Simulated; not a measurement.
Results of a calculation; reference values are marked as such.
The mendelevium ion Md2+ inside a hard spherical wall (all orbitals vanish at R), configuration held at [Rn] 5f13 and not refilled when levels cross. Level of theory: scalar-relativistic Kohn-Sham, PBE, spin-polarised, spherical densities, finite nucleus; open shells are filled with parallel spins first (spin-orbit coupling, left out, can overturn this in heavy ions); Fermi nuclear charge, rms radius 5.89 fm (estimated from 0.836 A^(1/3) + 0.57 fm) (a radial shooting solver on a logarithmic mesh with Libxc functionals). Eigenvalues in eV for spin up, with the zero of energy where the potential of the charges vanishes at infinity; a dash marks a level that is unbound or too diffuse for the functional's potential to be trusted. A positive occupied level is held by the wall or, in an anion where self-interaction has pushed it up, behind a barrier. The pressure on the wall is -dE/dV.

R (bohr)  E (hartree)  kinetic (hartree)    e(5d)    e(6s)    e(6p)    e(5f)  e(7s, empty)  e(6d, empty)  pressure (GPa)
free      -35607.6984          43749.035  -156.75  -76.963  -40.382  -20.618       -15.953       -13.025               0
20        -35607.6984          43749.035  -156.75  -76.963  -40.382  -20.618       -15.953       -13.025        < 0.0001
15        -35607.6984          43749.035  -156.75  -76.963  -40.382  -20.618       -15.953       -13.025        < 0.0001
12        -35607.6984          43749.035  -156.75  -76.963  -40.382  -20.618       -15.953       -13.025        < 0.0001
8         -35607.6984          43749.035  -156.75  -76.963  -40.382  -20.618       -15.935       -13.013        0.000428
7         -35607.6984          43749.035  -156.75  -76.960  -40.379  -20.615       -15.866       -12.974         0.00508
5         -35607.6939          43749.079  -156.57  -76.809  -40.248  -20.447       -14.324       -12.211            1.01
4         -35607.6470          43749.476  -155.57  -75.992  -39.483  -19.523        -9.353        -9.840            18.6
2         -35597.5091          43800.334  -112.59  -37.141   10.421   22.384        148.60        68.982           17600
1.5       -35557.8242          43963.587  -42.410   60.538   139.91   100.59        455.91        238.05          179000

Run times: 10 timed runs behind this took 0.3 to 0.38 s of wall time each (median 0.36 s), on one thread (processor not recorded).
